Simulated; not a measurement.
C4H10Ga, charge +1, triplet, geometry from GFN2-xTB of the parent state (such geometries of metal compounds can be far from the true shape) (a state made from the parent by changing its charge; the spin is typed, not shown lowest); the program with HF/6-31G.

The input:
Input:
```yaml
crystal:
  periodic: [false, false, false]
  atoms:
    - {symbol: Ga, position_ang: [0.29340128, 0.50836501, 0.43322497]}
    - {symbol: C, position_ang: [1.39032336, -1.33519047, 0.94378139]}
    - {symbol: C, position_ang: [1.02252615, -2.39459966, -0.08734467]}
    - {symbol: H, position_ang: [1.11211080, -1.66803198, 1.94993458]}
    - {symbol: H, position_ang: [2.47100930, -1.15629593, 0.94192441]}
    - {symbol: H, position_ang: [1.31280384, -2.07454094, -1.08980203]}
    - {symbol: H, position_ang: [-0.05457994, -2.57102279, -0.09045035]}
    - {symbol: H, position_ang: [1.51973782, -3.34585680, 0.11933185]}
    - {symbol: C, position_ang: [-1.36430948, 0.31834187, -1.00744777]}
    - {symbol: C, position_ang: [-2.01998177, 1.66525240, -1.29034187]}
    - {symbol: H, position_ang: [-2.09823473, -0.38438905, -0.59614511]}
    - {symbol: H, position_ang: [-0.97066620, -0.11730328, -1.93293337]}
    - {symbol: H, position_ang: [-1.29452604, 2.36707791, -1.70634517]}
    - {symbol: H, position_ang: [-2.42301241, 2.09814249, -0.37271991]}
    - {symbol: H, position_ang: [-2.84143175, 1.57008050, -2.00465158]}
basis:
  gaussian:
    orbitals: 6-31G
hamiltonian:
  xc: hf
total_charge: 1
magnetization: {spin_polarized: false, initial_magnetization: 2}
```

The log (banner, timings and long lists left out):

```
Functional definition: HF
1078 factors; integrals over basis functions are off by at most 2.3e-4 eV
mean field evaluation 1: about -56591.0901 eV, gradient 3.5e1 eV
mean field evaluation 2: about -56591.0857 eV, gradient 3.5e1 eV
mean field evaluation 4: about -56595.1051 eV, gradient 3.0e0 eV
mean field evaluation 8: about -56595.1443 eV, gradient 3.5e-4 eV
mean field evaluation 16: about -56594.9646 eV, gradient 1.9e0 eV
mean field evaluation 32: about -56595.0249 eV, gradient 1.0e0 eV
mean field -56595.14434322 eV, -2079.8331930469 hartree, gradient 1.7e-5 eV, S^2 2.000000; 0 other end points of the search recorded, 0 dependent functions left out
reference -56595.14434322 eV, -2079.8331930469 hartree; 33, 31 occupied and 52, 54 virtual orbitals, 1078 factors
Total energy: -56595.14434322 eV, -2079.8331930469 hartree
```
